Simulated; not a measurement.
Exchange energies: the exact (Fock) value of the Kohn-Sham orbitals and density-functional approximations, in hartree. Species: Hf4+ [Xe] 4f14; Br2+ [Ar] 3d10 4s2 4p3; Xe [Xe]; Ne7+ [He] 2s1. Calculated with a radial shooting solver on a logarithmic mesh with Libxc functionals: non-relativistic Kohn-Sham, exchange-only LDA, spin-polarised, spherical densities, point nucleus. Every spin shell is full or empty, so the densities are truly spherical. Functionals are evaluated on that one density, not self-consistently.

functional      Hf4+      Br2+        Xe      Ne7+
exact       -288.120  -88.8789  -178.876  -6.80484
LDA          -277.08   -83.944   -170.45   -5.9039
B88          -288.86   -88.992   -178.90   -6.7806
PBE          -287.64   -88.564   -178.10   -6.7138
PBEsol       -283.22   -86.664   -174.91   -6.4236
revPBE       -287.92   -88.737   -178.33   -6.8024
AM05         -277.73   -84.359   -170.99   -6.1002
SOGGA        -283.19   -86.648   -174.89   -6.4116
APBE         -289.42   -89.318   -179.38   -6.8193
TPSS         -287.48   -88.845   -178.29   -6.8287
revTPSS      -286.00   -88.215   -177.20   -6.8198
r2SCAN       -288.05   -88.894   -178.65   -6.7890

Timing: 4 timed runs behind this took 0.04 to 0.18 s of wall time each, on one thread (processor not recorded).
